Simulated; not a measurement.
Program: an electronic-structure code.

input.yaml

```yaml
crystal:
  periodic: [false, false, false]
  atoms:
    - { symbol: W, position_ang: [0.300074, -0.167073, 0.153277] }
    - { symbol: F, position_ang: [-0.312148, -0.353798, 1.943893] }
    - { symbol: F, position_ang: [2.078291, -0.290079, -0.509116] }
    - { symbol: H, position_ang: [0.296682, 1.032648, -1.044965] }
    - { symbol: H, position_ang: [-0.928643, 0.999998, 0.21538] }
    - { symbol: H, position_ang: [-0.119209, -1.780462, -0.297232] }
    - { symbol: H, position_ang: [-0.898107, -0.37023, -1.019386] }
    - { symbol: "N", position_ang: [1.379838, 1.650645, 1.255497] }
    - { symbol: H, position_ang: [2.397435, 1.65007, 1.097653] }
    - { symbol: H, position_ang: [1.018538, 2.543731, 0.897035] }
    - { symbol: H, position_ang: [1.20945, 1.639348, 2.270963] }
basis:
  gaussian: { orbitals: def2-SVP }
hamiltonian:
  xc: pbe
  dispersion: d4
neb:
  order_check: false
  images: 5
  f_tol: 0.05
  max_iterations: 8
  initial_path: linear
  final_atoms:
    - { symbol: W, position: [0.54323417, 0.10324918, -0.07034018] }
    - { symbol: F, position: [1.08155512, -0.22595476, 2.35241737] }
    - { symbol: F, position: [1.33261913, -1.61705525, -0.00588501] }
    - { symbol: H, position: [-0.82673526, 0.86124739, 0.57840164] }
    - { symbol: H, position: [-0.69968259, 0.39008276, -1.17291011] }
    - { symbol: H, position: [-0.86368952, -0.76208853, 0.1792799] }
    - { symbol: H, position: [0.9457019, 0.5584224, -1.66302129] }
    - { symbol: "N", position: [1.10984187, 1.80542005, 0.82432715] }
    - { symbol: H, position: [2.06277755, 2.14299545, 0.61022474] }
    - { symbol: H, position: [0.5463679, 2.57030312, 1.20519232] }
    - { symbol: H, position: [1.19021073, 0.72817619, 2.12531247] }
```

Run as:

```bash
$ dft run input.yaml --threads 2 --pin off --max-ram 3072MiB --backend cpu --events-out ev --progress --plain --runs-dir out
```

Question: What happens when this is run?

Answer: The program refused the input.

```
Error: 11 input errors — fix all and re-run
  1. invalid value for `neb.final_atoms`: atom 0 takes position alone, and under basis.gaussian position_ang alone
  2. invalid value for `neb.final_atoms`: atom 1 takes position alone, and under basis.gaussian position_ang alone
  3. invalid value for `neb.final_atoms`: atom 2 takes position alone, and under basis.gaussian position_ang alone
  4. invalid value for `neb.final_atoms`: atom 3 takes position alone, and under basis.gaussian position_ang alone
  5. invalid value for `neb.final_atoms`: atom 4 takes position alone, and under basis.gaussian position_ang alone
  6. invalid value for `neb.final_atoms`: atom 5 takes position alone, and under basis.gaussian position_ang alone
  7. invalid value for `neb.final_atoms`: atom 6 takes position alone, and under basis.gaussian position_ang alone
  8. invalid value for `neb.final_atoms`: atom 7 takes position alone, and under basis.gaussian position_ang alone
  9. invalid value for `neb.final_atoms`: atom 8 takes position alone, and under basis.gaussian position_ang alone
 10. invalid value for `neb.final_atoms`: atom 9 takes position alone, and under basis.gaussian position_ang alone
 11. invalid value for `neb.final_atoms`: atom 10 takes position alone, and under basis.gaussian position_ang alone
```

Timing: the PBE-D4/def2-SVP path search behind this (11 atoms in its input) lasted 0.02 s of wall time on 2 threads of Arm Neoverse V2. The host was shared with other jobs. The program was a development build.
